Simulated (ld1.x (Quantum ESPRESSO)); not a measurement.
## Ta (Z = 73): RRKJ pseudisation with BLYP, scalar-relativistic reference atom.

| Property | Result |
| --- | --- |
| Element | tantalum |
| Generator | ld1.x (Quantum ESPRESSO) 7.5 |
| Type | norm-conserving RRKJ (Kleinman–Bylander form) |
| Functional | BLYP |
| Relativity | scalar-relativistic |
| Frozen core | [Kr] 4d10 |
| Valence charge | 27 |
| Reference configuration | 4f14 5s2 5p6 5d3 6s1.5 6p0 (charge +0.5) |
| Partial waves | 5s (bound): rc 0.55 bohr; 5d (bound): rc 2.70 bohr; 4f (bound): rc 1.05 bohr; 5p (bound): rc 1.30 bohr |
| Local potential | the p channel |
| Core correction | none |

Occupied shells without a wave of their own: 6s. They enter only through the test configuration that unscreens the potential.

All-electron outer shells of the reference configuration (BLYP, scalar-relativistic, ld1.x):

| shell | level (eV) | outermost node (bohr) | outermost maximum (bohr) |
| --- | --- | --- | --- |
| 4p | -404.02 | 0.24 | 0.45 |
| 4d | -225.35 | 0.22 | 0.46 |
| 5s | -76.28 | 0.54 | 0.98 |
| 5p | -42.68 | 0.58 | 1.13 |
| 4f | -27.92 | – | 0.44 |
| 6s | -8.36 | 1.32 | 2.71 |
| 5d | -6.79 | 0.65 | 1.58 |
| 6p | -3.83 | 1.59 | 3.66 |

(1) Does the generator finish with these settings?

## Answers

(1) No. ld1.x (Quantum ESPRESSO) 7.5 stopped with "compute_chi: n is too large": the Bessel-function wave could not be built (negative determinant in compute_phi), and the routine for χ then failed on it.

Cost: the run behind this lasted 0.14 s of wall time on one thread (processor not recorded).
